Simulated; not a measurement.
Reaction (cleavage of the B–Si bond): `B[SiH](C)BF` + ethanol → `CCOBF` + `B[SiH2]C`

Computed with an electronic-structure code on PBE0-D4/def2-TZVP structures; ΔE is electronic, products minus reactants. CCSD(T)/CBS is the MP2 limit (def2-TZVPP, def2-QZVPP) plus CCSD(T) − MP2 in def2-TZVPP, frozen cores. Functionals use def2-TZVPP. B3LYP here is the variant with VWN-RPA as its local correlation; programs differ in this. One conformer a species, not always the lowest.

| level | ΔE (kcal/mol) |
| --- | --- |
| PBE-D4 | -38.9 |
| r2SCAN-D4 | -42.3 |
| B3LYP-D4 | -43.2 |
| B2PLYP | -44.3 |
| PBE | -39.1 |
| PBE0 | -41.0 |
| SCS-MP2/def2-TZVPP | -44.9 |
| CCSD/def2-TZVPP | -43.9 |

(1) What does CCSD(T)/CBS give? (Best estimate.)

Largest T1 diagnostic among the species: 0.014.

Results:

(1) The program gave: -42.7 kcal/mol. The listed levels differ from it by 3.8, 0.4, -0.5, -1.6, 3.6, 1.7, -2.2, -1.2 kcal/mol.

In def2-TZVPP, CCSD(T) changes the Hartree–Fock value by +4.6 kcal/mol (the triples alone add +0.6 kcal/mol) and MP2 changes it by +3.2 kcal/mol. From PBE to PBE0 (25 % exact exchange), in def2-TZVPP and without D4, ΔE moves by −1.9 kcal/mol.

CCSD(T)/CBS has its own doubt, a few kJ/mol and more with outer-core shells, so smaller differences from it don't rank the levels.

Wall times of runs on species here (9 to 12 atoms): PBE0-D4/def2-TZVPP single point (4 runs), 2.1 to 3.4 s each; CCSD(T)/def2-TZVPP single point (4 runs), 30 s to 3.6 min each. They ran on 2 to 4 threads of Arm Neoverse V1 or Arm Neoverse V2 (where recorded). Some hosts were shared, and the program was a development build.
